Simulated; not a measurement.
Consider the formal exchange of groups at the Se–C bond: `N=C=C(F)[SeH]` + `C[O][GeH]([OH])[F]` → `C[O][GeH]([F])[SeH]` + `N=C=C(O)F`.

Program: an electronic-structure code. Geometries: PBE0-D4/def2-TZVP. ΔE: electronic, gas phase. CBS: MP2 limit from def2 TZ/QZ plus the TZ coupled-cluster correction, frozen cores. DFT in def2-TZVPP. B3LYP here is the variant with VWN-RPA as its local correlation; programs differ in this. For Ge, Se outer-core shells are correlated without core-valence functions, which leaves a few kJ/mol of doubt a bond. Scalar relativity is left out up to krypton. Each species was taken in one conformer, which may not be the lowest.

Is it downhill or uphill in electronic energy at CCSD(T)/CBS, and by how much? (Estimate.)

The program gave: Uphill: ΔE = +21.6 kJ/mol.

What do these levels give: B3LYP-D4, ωB97M-V, MP2/def2-TZVPP, CCSD(T)/def2-TZVPP, MP2/def2-QZVPP, MP2/CBS(def2)? (An estimate is asked.)

The calculation gave: B3LYP-D4 14.9, ωB97M-V 15.3, MP2/def2-TZVPP 32.2, CCSD(T)/def2-TZVPP 23.3, MP2/def2-QZVPP 31.9, MP2/CBS(def2) 30.5 kJ/mol.

Largest T1 diagnostic among the species: 0.014.

In def2-TZVPP, CCSD(T) changes the Hartree–Fock value by +5.2 kJ/mol (the triples alone add +1.0 kJ/mol) and MP2 changes it by +14.1 kJ/mol.

Wall-clock times of runs on species here (7 to 10 atoms): PBE0-D4/def2-TZVPP single point (4 runs), 1.6 to 6.5 s each on 2 to 4 threads; PBE0-D4/def2-TZVP vibrational analysis, 87 s on 2 threads. They ran on various AMD EPYC, Arm Neoverse and Intel Xeon processors. The hosts were shared with other jobs. The program was a development build.
